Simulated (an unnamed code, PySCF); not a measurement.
System: H3O, charge 0, multiplicity 2. 
Coordinates optimised at B3LYP-D3(BJ)/def2-TZVP (unnamed code):
```
O
H 1 0.9628
H 1 0.9639 2 105.17
H 3 2.2062 1 168.20 2 0.00
```
Charge 0, spin multiplicity 2.

Property: vertical electron affinity (to the singlet state of charge -1; a negative value means that the extra electron is unbound and the number depends on the basis; each state is the SCF solution reached for its spin), in eV. Cores are frozen in the correlated levels unless marked. UHF or UKS for open shells. No spin-orbit coupling. Non-relativistic. Anions need diffuse functions: aug- sets have them; def2-D sets add few. CBS marks a two-point X^-3 extrapolation of the correlation energy; Hartree-Fock from the larger set.

```json
[
 {"level": "PBE/def2-TZVPD", "program": "unnamed code", "vertical electron affinity (eV)": "1.09"},
 {"level": "r2SCAN/def2-TZVPD", "program": "unnamed code", "vertical electron affinity (eV)": "(withheld)"},
 {"level": "B3LYP/def2-TZVPD", "program": "unnamed code", "vertical electron affinity (eV)": "1.27"},
 {"level": "M06-2X/def2-TZVPD", "program": "PySCF", "vertical electron affinity (eV)": "1.09"},
 {"level": "CCSD/aug-cc-pVDZ", "program": "unnamed code", "vertical electron affinity (eV)": "(withheld)"},
 {"level": "CCSD/def2-TZVPPD", "program": "unnamed code", "vertical electron affinity (eV)": "1.01"},
 {"level": "CCSD(T)/CBS(aug-cc-pVTZ,aug-cc-pVQZ)", "program": "unnamed code", "vertical electron affinity (eV)": "(withheld)"}
]
```

### Question
Fill in the missing entries.

### Answer

- r2SCAN/def2-TZVPD, vertical electron affinity (eV): 1.06
- CCSD/aug-cc-pVDZ, vertical electron affinity (eV): 1.22
- CCSD(T)/CBS(aug-cc-pVTZ,aug-cc-pVQZ), vertical electron affinity (eV): 1.32
